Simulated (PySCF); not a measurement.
**HAcO, singlet: molecular constants**

Level of theory: PBE0 in PySCF with Ac Stuttgart RSC 1997 with ECP60, O def2-TZVP, H def2-TZVP; scalar-relativistic core potentials, no spin–orbit coupling; density-fitted integrals.

The structure is a minimum.

Coordinates in bohr (charge 0 multiplicity 1):
```
Ac    0.1776    0.0000   -0.1430
O    -2.7601    0.0000    2.0536
H     3.6591    0.0000    2.2346
```

```json
{
  "Point group": "Cs",
  "Bond lengths": "Ac–H 2.231 Å, Ac–O 1.941 Å",
  "Bond angles": "H–Ac–O 108.9°",
  "Principal polarisabilities": "41.4, 64.5, 74.8 bohr³",
  "Zero-point energy": "14.3 kJ/mol",
  "Lowest empty level": "-1.98 eV",
  "Rotational symmetry number": "1",
  "Enthalpy at 298.15 K above 0 K": "11.14 kJ/mol",
  "Dipole moment": "7.59 D",
  "Heat capacity Cp at 298.15 K": "43.5 J/(mol K)",
  "Principal quadrupole moments (Buckingham, traceless) about the centre of mass": "-16.44, 0.29, 16.16 D Å",
  "Entropy at 298.15 K and 1 bar": "272.1 J/(mol K)",
  "Rotational constants": "3.822, 0.2953, 0.2741 cm⁻¹",
  "Highest occupied level": "-6.02 eV"
}
```

Harmonic modes (masses in u: Ac 227.028, O 15.995, H 1.008):
```
symmetry  ω (cm⁻¹)  IR (km/mol)  μ (u)
      a'       345          127   1.10
      a'       774          251  16.51
      a'      1267          548   1.01
```

Charges (e):
```json
{"atom": "Ac1", "Mulliken": "0.80", "Löwdin": "0.83", "polar tensor": "1.64", "Mayer order to Ac1": "–"}
{"atom": "O2", "Mulliken": "-0.58", "Löwdin": "-0.61", "polar tensor": "-1.09", "Mayer order to Ac1": "2.26"}
{"atom": "H3", "Mulliken": "-0.22", "Löwdin": "-0.22", "polar tensor": "-0.55", "Mayer order to Ac1": "0.95"}
```

Mulliken populations on Ac1 (electrons outside its core potential): s 4.40, p 12.02, d 11.42, f 0.37.

Formally Ac is in oxidation state +3, with 0 electrons left for the f, d and s shells; the Mulliken f population is 0.37.

This need not be the most stable arrangement of these atoms. No spin–orbit coupling is included, which matters more the heavier the element.

The final relaxation and frequency run took roughly 3 core-minutes on a shared host.
